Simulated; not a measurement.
Consider the substitution at a C–B bond: `OB(O)CF` + `B[NH][GeH3]` → `B[N]([GeH3])CF` + `OBO`.

Calculated with an electronic-structure code (gas phase, PBE0-D4/def2-TZVP geometries, no zero-point term in ΔE). CCSD(T)/CBS adds triple-zeta CCSD(T) − MP2 to the extrapolated MP2 energy (def2 sets, frozen cores). This one scheme is used for every species. For Ge outer-core shells are correlated without core-valence functions, which leaves a few kJ/mol of doubt a bond. Scalar relativity is left out up to krypton. Each species was taken in one conformer, which may not be the lowest.

```
             level  ΔE (kJ/mol)
CCSD(T)/def2-TZVPP         13.6
    CCSD/CBS(def2)         18.6
```

**Question.** What does CCSD(T)/CBS give? (Best estimate.)

**Answer.** Computed: +16.1 kJ/mol. The listed levels differ from it by -2.5, 2.5 kJ/mol.

Largest T1 diagnostic among the species: 0.013.

The D4 term adds −4.6 kJ/mol with B3LYP and −2.5 kJ/mol with PBE0; it sums over pairs of atoms, weighted by their polarisabilities, and B3LYP, whose exchange is more repulsive, gets the larger term. In def2-TZVPP, CCSD(T) changes the Hartree–Fock value by −8.2 kJ/mol (the triples alone add −2.5 kJ/mol) and MP2 changes it by −10.4 kJ/mol.

B3LYP here is the variant with VWN-RPA as its local correlation; programs differ in this.

CCSD(T)/CBS has its own doubt, a few kJ/mol and more with outer-core shells, so smaller differences from it don't rank the levels.

Wall times of runs on species here (6 to 12 atoms): PBE0-D4/def2-TZVPP single point (4 runs), 3.2 to 4.9 s each on 2 to 4 threads; PBE0-D4/def2-TZVP vibrational analysis (2 runs), 1.7 to 2.3 min each on 2 threads. They ran on AMD EPYC 7R13 or Arm Neoverse V1 (where recorded). Some hosts were shared, so the times are rough. The program was a development build.
